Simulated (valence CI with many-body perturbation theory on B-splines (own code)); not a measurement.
**Ts102+: electric-dipole lines**

Calculated by configuration interaction combined with many-body perturbation theory (CI+MBPT): five valence electrons over a frozen Dirac-Fock core [Ne], radial functions for each j: 11 s, 11 p, 10 d, 8 f, 5 g, 2 h, with the one-electron correlation potential Σ1 (screened to all orders), the two-electron term Σ2, the three-electron term Σ3, Breit, model QED; selected single and double excitations, second order for the rest, scaled by the run's own slope (own B-spline code, finite nucleus).

No measured spectrum was set against this ion. As an estimate, large intervals hold to a few tenths of a per cent, small ones and those within an open d or f shell to about a per cent. Among the levels kept, up to 4300 cm⁻¹ of a level comes from second order outside the variational space, and about a tenth of that is noise between levels of different J, which matters for small intervals. The start configuration was taken from a lighter ion of the sequence.

Lines 1 to 50 of 531 in falling wavelength, among levels below 9511.5 eV, chosen from the strongest by gf and those to the six lowest levels. Wavelengths and rates use the calculated energies. Electric multipoles are in the length gauge with retardation, E1 and E2 with the static RPA response of the core. Weak lines are less certain than strong ones. Lines between different terms over intervals too small for the method are left out, as are lines whose strength nearly cancels. The highest levels of a list are the least certain.

Levels are named by their leading jj configuration (3d3/2^4 stands for four electrons in 3d with j = 3/2), which in mixed levels can hold well under half, so a name can repeat and another be missing. Letters in brackets count levels of one name in rising energy.

| λ vac (Å) | Upper | Lower | A (s⁻¹) | log gf | Branch % |
| --- | --- | --- | --- | --- | --- |
| 52.77 | (3s^2 3p1/2^2 4f7/2) J=7/2 | (3s^2 3p1/2^2 4d5/2) J=5/2 | 1.35e+11 | -0.35 | 0.0 |
| 39.02 | (3s 3p1/2 3p3/2^2 3d5/2) J=11/2 | (3s^2 3p3/2^2 3d5/2) J=9/2 | 4.46e+10 | -0.91 | 0.1 |
| 38.13 | (3s 3p1/2^2 3p3/2^2) J=5/2 | (3s^2 3p1/2 3p3/2^2) J=5/2 | 2.57e+10 | -1.47 | 0.1 |
| 36.72 | (3s 3p1/2^2 3p3/2 3d5/2) J=9/2 | (3s^2 3p1/2 3p3/2 3d5/2) J=7/2 [a] | 5.76e+10 | -0.93 | 57.3 |
| 36.46 | (3s 3p1/2^2 3d5/2^2) J=9/2 | (3s^2 3p1/2 3d5/2^2) J=7/2 | 7.16e+10 | -0.85 | 0.8 |
| 36.36 | (3s 3p1/2^2 3p3/2^2) J=5/2 | (3s^2 3p1/2 3p3/2^2) J=3/2 | 4.52e+10 | -1.27 | 0.1 |
| 35.44 | (3s 3p1/2^2 3p3/2^2) J=1/2 | (3s^2 3p1/2 3p3/2^2) J=1/2 | 8.16e+10 | -1.51 | 0.1 |
| 33.53 | (3s 3p1/2^2 3p3/2^2) J=3/2 | (3s^2 3p1/2 3p3/2^2) J=5/2 | 6.52e+10 | -1.36 | 0.1 |
| 33.40 | (3s^2 3p1/2 3p3/2 3d3/2) J=3/2 [a] | (3s^2 3p1/2 3p3/2^2) J=1/2 | 9.76e+09 | -2.19 | 0.0 |
| 33.40 | (3s^2 3p1/2 3p3/2 3d3/2) J=1/2 [a] | (3s^2 3p1/2 3p3/2^2) J=1/2 | 2.44e+10 | -2.09 | 2.8 |
| 33.11 | (3s 3p1/2^2 3d3/2 3d5/2) J=7/2 [b] | (3s^2 3p1/2 3d3/2 3d5/2) J=9/2 | 9.51e+10 | -0.90 | 1.9 |
| 33.07 | (3s 3p1/2^2 3d5/2^2) J=7/2 | (3s^2 3p1/2 3d5/2^2) J=9/2 | 1.03e+11 | -0.87 | 1.1 |
| 32.73 | (3s 3p1/2 3p3/2^2 3d5/2) J=9/2 [c] | (3s^2 3p3/2^2 3d5/2) J=9/2 | 6.54e+10 | -0.98 | 0.0 |
| 32.16 | (3s 3p1/2^2 3p3/2^2) J=3/2 | (3s^2 3p1/2 3p3/2^2) J=3/2 | 4.53e+10 | -1.55 | 0.1 |
| 31.77 | (3s 3p1/2^2 3p3/2 3d5/2) J=7/2 [b] | (3s^2 3p1/2 3p3/2 3d5/2) J=9/2 | 9.05e+10 | -0.96 | 0.1 |
| 31.67 | (3s^2 3p1/2 3p3/2 3d3/2) J=5/2 [a] | (3s^2 3p1/2 3p3/2^2) J=5/2 | 2.69e+10 | -1.62 | 9.4 |
| 31.64 | (3s^2 3p1/2^2 4f5/2) J=5/2 | (3s^2 3p1/2^2 4d3/2) J=3/2 | 5.73e+11 | -0.29 | 0.0 |
| 31.31 | (3s 3p1/2^2 3p3/2^2) J=1/2 | (3s^2 3p1/2 3p3/2^2) J=3/2 | 5.03e+08 | -3.83 | 0.0 |
| 31.04 | (3p1/2^2 3p3/2^2 3d5/2) J=7/2 | (3s 3p1/2 3p3/2^2 3d5/2) J=9/2 [b] | 9.48e+10 | -0.96 | 0.1 |
| 30.88 | (3s^2 3p1/2 3p3/2 3d3/2) J=3/2 [a] | (3s^2 3p1/2 3p3/2^2) J=5/2 | 6.60e+10 | -1.42 | 0.2 |
| 30.63 | (3p1/2^2 3p3/2^2 3d3/2) J=7/2 | (3s 3p1/2 3p3/2^2 3d3/2) J=9/2 | 1.89e+11 | -0.67 | 0.1 |
| 30.58 | (3p1/2^2 3p3/2 3d3/2^2) J=7/2 | (3s 3p1/2 3p3/2 3d3/2^2) J=9/2 | 1.64e+11 | -0.74 | 0.1 |
| 30.57 | (3p1/2^2 3p3/2^2 3d5/2) J=9/2 | (3s 3p1/2 3p3/2^2 3d5/2) J=11/2 | 1.50e+11 | -0.68 | 0.1 |
| 30.44 | (3s^2 3p1/2 3p3/2 3d3/2) J=5/2 [a] | (3s^2 3p1/2 3p3/2^2) J=3/2 | 1.30e+09 | -2.96 | 0.5 |
| 30.24 | (3s^2 3p1/2 3p3/2 3d3/2) J=7/2 | (3s^2 3p1/2 3p3/2^2) J=5/2 | 9.02e+09 | -2.00 | 14.4 |
| 30.14 | (3p1/2^2 3p3/2 3d3/2^2) J=5/2 | (3p1/2^2 3p3/2^2 3d3/2) J=7/2 | 1.71e+11 | -0.86 | 0.1 |
| 29.71 | (3s^2 3p1/2 3p3/2 3d3/2) J=3/2 [a] | (3s^2 3p1/2 3p3/2^2) J=3/2 | 8.97e+08 | -3.32 | 0.0 |
| 29.71 | (3s^2 3p1/2 3p3/2 3d3/2) J=1/2 [a] | (3s^2 3p1/2 3p3/2^2) J=3/2 | 1.70e+10 | -2.35 | 2.0 |
| 29.51 | (3s^2 3p1/2^2 3d3/2) J=3/2 | (3s^2 3p1/2^2 3p3/2) J=3/2 | 3.67e+10 | -1.72 | 100.0 |
| 27.51 | (3s^2 3p1/2^2 4d5/2) J=5/2 | (3s^2 3p1/2^2 4p3/2) J=3/2 | 1.41e+12 | -0.02 | 0.2 |
| 26.29 | (3s^2 3p1/2 3p3/2 3d3/2) J=1/2 [b] | (3s^2 3p1/2 3p3/2^2) J=1/2 | 3.09e+09 | -3.19 | 0.0 |
| 26.00 | (3s^2 3p1/2 3p3/2 3d3/2) J=5/2 [b] | (3s^2 3p1/2 3p3/2^2) J=5/2 | 7.72e+09 | -2.33 | 0.0 |
| 25.99 | (3s^2 3p1/2 3p3/2 3d3/2) J=3/2 [b] | (3s^2 3p1/2 3p3/2^2) J=1/2 | 5.88e+09 | -2.62 | 0.0 |
| 25.17 | (3s^2 3p1/2 3p3/2 3d3/2) J=5/2 [b] | (3s^2 3p1/2 3p3/2^2) J=3/2 | 5.26e+09 | -2.52 | 0.0 |
| 24.44 | (3s^2 3p1/2 3p3/2 3d3/2) J=3/2 [b] | (3s^2 3p1/2 3p3/2^2) J=5/2 | 6.55e+09 | -2.63 | 0.0 |
| 23.95 | (3s^2 3p1/2 3p3/2 3d3/2) J=1/2 [b] | (3s^2 3p1/2 3p3/2^2) J=3/2 | 2.81e+10 | -2.32 | 0.0 |
| 12.68 | (3s 3p1/2^2 3d5/2^2) J=7/2 | (3s^2 3p1/2 3d3/2 3d5/2) J=5/2 [b] | 7.47e+11 | -0.84 | 7.9 |
| 11.78 | (3s^2 3p1/2 3p3/2 3d5/2) J=3/2 [a] | (3s^2 3p1/2 3p3/2^2) J=1/2 | 1.84e+10 | -2.82 | 0.5 |
| 11.78 | (3s 3p1/2^2 3d3/2 3d5/2) J=7/2 [b] | (3s^2 3p1/2 3d3/2^2) J=5/2 | 1.44e+12 | -0.62 | 28.3 |
| 11.73 | (3s^2 3p1/2 3p3/2 3d5/2) J=7/2 [a] | (3s^2 3p1/2 3p3/2^2) J=5/2 | 1.02e+10 | -2.78 | 3.9 |
| 11.59 | (3s 3p1/2^2 3d5/2^2) J=5/2 | (3s 3p1/2^2 3p3/2 3d5/2) J=3/2 [b] | 1.38e+12 | -0.78 | 14.2 |
| 11.59 | (3s 3p1/2^2 3d5/2^2) J=7/2 | (3s^2 3p1/2 3d3/2 3d5/2) J=5/2 [a] | 1.10e+12 | -0.75 | 11.7 |
| 11.58 | (3s 3p1/2^2 3d5/2^2) J=9/2 | (3s 3p1/2^2 3p3/2 3d5/2) J=7/2 [b] | 9.90e+11 | -0.70 | 11.3 |
| 11.52 | (3s^2 3p1/2 3d5/2^2) J=3/2 | (3s^2 3p1/2 3p3/2 3d5/2) J=1/2 | 2.14e+12 | -0.77 | 20.7 |
| 11.48 | (3s^2 3p3/2 3d3/2 3d5/2) J=9/2 [a] | (3s^2 3p3/2^2 3d3/2) J=7/2 | 5.42e+11 | -0.97 | 0.1 |
| 11.45 | (3s^2 3p1/2 3p3/2 3d5/2) J=3/2 [a] | (3s^2 3p1/2 3p3/2^2) J=5/2 | 3.17e+11 | -1.60 | 8.4 |
| 11.45 | (3s^2 3p1/2 3d5/2^2) J=9/2 | (3s^2 3p1/2 3p3/2 3d5/2) J=7/2 [b] | 6.40e+12 | 0.10 | 72.5 |
| 11.44 | (3s^2 3p1/2 3d5/2^2) J=7/2 | (3s^2 3p1/2 3p3/2 3d5/2) J=5/2 [b] | 6.48e+12 | 0.01 | 66.1 |
| 11.44 | (3s^2 3p1/2 3d5/2^2) J=5/2 | (3s^2 3p1/2 3p3/2 3d5/2) J=3/2 [b] | 2.51e+12 | -0.53 | 25.6 |
| 11.44 | (3s 3p1/2^2 3p3/2 3d5/2) J=3/2 [a] | (3s 3p1/2^2 3p3/2^2) J=3/2 | 1.54e+12 | -0.92 | 6.6 |

How does gf follow from A for the line at 11.73 Å?

gf = 1.4992 × (2J+1)_upper × A / σ², with σ = 8528613 cm⁻¹ and 2J+1 = 8: gf = 0.00168.

Run time: the run behind this took 3.9 min of wall time on one thread of Intel Xeon Platinum 8259CL (Skylake/Cascade Lake). The host was shared, so the time is rough.
